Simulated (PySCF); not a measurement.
Excitations are Tamm–Dancoff values on a coarser integration grid. The basis has no diffuse functions, so Rydberg states are missing or too high.

Cartesian coordinates (Å):
```xyz
8

Si     1.0785     0.5353    -0.3115
Si     0.7241    -1.6884     0.4145
C     -0.6440     0.3025     0.3485
C     -0.9343    -0.9935     0.0129
H      1.9617     1.5401     0.3436
H      1.0471     0.7884    -1.7723
H     -1.3110     0.9516     0.9183
H     -1.9311    -1.4289     0.0339
```
Charge 0, spin multiplicity 1.

Question: What is the computed S1–T1 gap (TDA), S1 excitation (TDA), HOMO, HOMO–LUMO gap, brightest of the four lowest singlets (TDA), vertical ionisation energy (Delta-SCF), S1 oscillator strength and total energy (PySCF with PBE0-D4/def2-TZVP)?

Answer: 
| Item | Value |
|---|---|
| S1–T1 gap (TDA) | 0.99 eV |
| S1 excitation (TDA) | 2.89 eV |
| HOMO | -6.14 eV |
| HOMO–LUMO gap | 4.18 eV |
| brightest of the four lowest singlets (TDA) | 5.23 eV |
| vertical ionisation energy (Delta-SCF) | 8.06 eV |
| S1 oscillator strength | 0.008 |
| total energy | -657.2242 Ha |
